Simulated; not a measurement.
A set of 12 reactions (ligand exchange), with CCSD(T)/CBS values in kJ/mol:

```
                                                                         reaction      ΔE
                             `C[NH][AlH][Cl]` + `BCO` → `BC[O][AlH][Cl]` + CH₃NH₂   -39.6
                           `OC[S][GeH3]` + `NC(=O)S` → `O=C(S)[NH][GeH3]` + `OCS`    23.0
                                            `CB(C)N` + `O=CO` → `CB(C)OC=O` + NH₃    20.5
                          `B[NH][GaH][F]` + `CC(C)N` → `CC(C)[NH][GaH][F]` + `BN`   -11.5
                                   `[SiH3]OB(S)S` + CH₃OH → `COB(S)S` + `O[SiH3]`    -4.6
                  `OB(O)O[Si](Cl)(Cl)Cl` + CH₃NH₂ → `CN[Si](Cl)(Cl)Cl` + `OB(O)O`    31.4
                                        `C[SiH2]BO` + `OCO` → `C[SiH2]OCO` + `BO`  -116.3
`C=C([SiH3])C[SiH3]` + `O[SiH](F)[SeH]` → `F[SiH]([SeH])O[SiH3]` + `C=C(C)[SiH3]`  -106.7
                            `C[S][Sn][O][SiH3]` + H–F → `C[S][Sn][F]` + `O[SiH3]`   -15.5
                                            `C[SiH2]BO` + H₂S → `OBS` + `C[SiH3]`   -99.3
                 `O=CB(F)[SiH3]` + `[SiH3]C[SeH]` → `[SiH3]C[Se][SiH3]` + `O=CBF`   -81.0
                        `O=CB(O)[SiH3]` + `O[SiH3]` → `OB([SiH3])O[SiH3]` + `C=O`  -131.6
```

Calculated with an electronic-structure code (gas phase, PBE0-D4/def2-TZVP geometries, no zero-point term in ΔE). CCSD(T)/CBS is the MP2 limit (def2-TZVPP, def2-QZVPP) plus CCSD(T) − MP2 in def2-TZVPP, frozen cores. This one scheme is used for every species. Functionals use def2-TZVPP. B3LYP here is the variant with VWN-RPA as its local correlation; programs differ in this. Elements past krypton have def2 core potentials. For Ga, Ge, Se, Sn outer-core shells are correlated without core-valence functions, which leaves a few kJ/mol of doubt a bond. Scalar relativity is left out up to krypton. Each species was taken in one conformer, which may not be the lowest. Close contacts that the SMILES don't draw, and that count in the energies: O···B 1.68 Å in `BCO`.

(1) Give the mean, mean absolute and largest difference (level minus CCSD(T)/CBS, kJ/mol) for: PBE-D4, PBE0-D4, ωB97X-V, PBE, r2SCAN, B3LYP, HF/def2-TZVPP, MP2/def2-TZVPP, CCSD(T)/def2-TZVPP, HF/def2-QZVPP, MP2/def2-QZVPP, HF/CBS(def2), MP2/CBS(def2), CCSD/CBS(def2). (An estimate is asked.)

The largest T1 diagnostic in the set is 0.016, for `O=CB(O)[SiH3]` (customary mark 0.02).

CCSD(T)/CBS is a level of theory with its own doubt, and the functionals carry their triple-zeta basis error, so these figures describe this set and don't rank the functionals.

Results:

(1) Computed: 
| level | mean | mean absolute | largest |
| --- | --- | --- | --- |
| PBE-D4 | 5.7 | 9.3 | 20.8 |
| PBE0-D4 | 3.5 | 5.4 | 14.1 |
| ωB97X-V | -0.2 | 2.6 | -13.1 |
| PBE | 5.9 | 10.4 | 22.6 |
| r2SCAN | 0.4 | 4.5 | -15.1 |
| B3LYP | -0.7 | 5.0 | -20.2 |
| HF/def2-TZVPP | -8.3 | 13.3 | -36.4 |
| MP2/def2-TZVPP | -1.4 | 4.5 | -8.4 |
| CCSD(T)/def2-TZVPP | 0.7 | 1.9 | 4.9 |
| HF/def2-QZVPP | -8.8 | 14.2 | -37.9 |
| MP2/def2-QZVPP | -2.0 | 3.9 | -9.9 |
| HF/CBS(def2) | -8.9 | 14.3 | -38.1 |
| MP2/CBS(def2) | -2.1 | 4.0 | -11.9 |
| CCSD/CBS(def2) | -1.1 | 1.9 | -6.2 |

Wall times of runs on species here (2 to 15 atoms): PBE-D4/def2-TZVPP single point (44 runs), 0.2 to 8.5 s each on 2 to 8 threads, plus one NVIDIA H100 GPU for 3 of the runs; PBE0-D4/def2-TZVPP single point (44 runs), 0.15 to 12 s each on 2 to 8 threads, plus one NVIDIA H100 GPU for 3 of the runs; CCSD(T)/def2-QZVPP single point (11 runs), 0.75 s to 8 min each on 2 threads, plus one NVIDIA H100 GPU for 3 of the runs; MP2/def2-QZVPP single point (32 runs), 4.2 to 46 s each on 2 to 8 threads, plus one NVIDIA H100 GPU for 4 of the runs; PBE0-D4/def2-TZVP relaxation (44 runs), 0.6 s to 7.2 min each on 2 to 8 threads, plus one NVIDIA H100 GPU for 5 of the runs; PBE0-D4/def2-TZVP vibrational analysis (32 runs), 1.2 s to 4.7 min each on 2 to 8 threads. They ran on various AMD EPYC, Arm Neoverse and Intel Xeon processors (where recorded). Some hosts and some GPUs were shared with other jobs. The program was a development build.
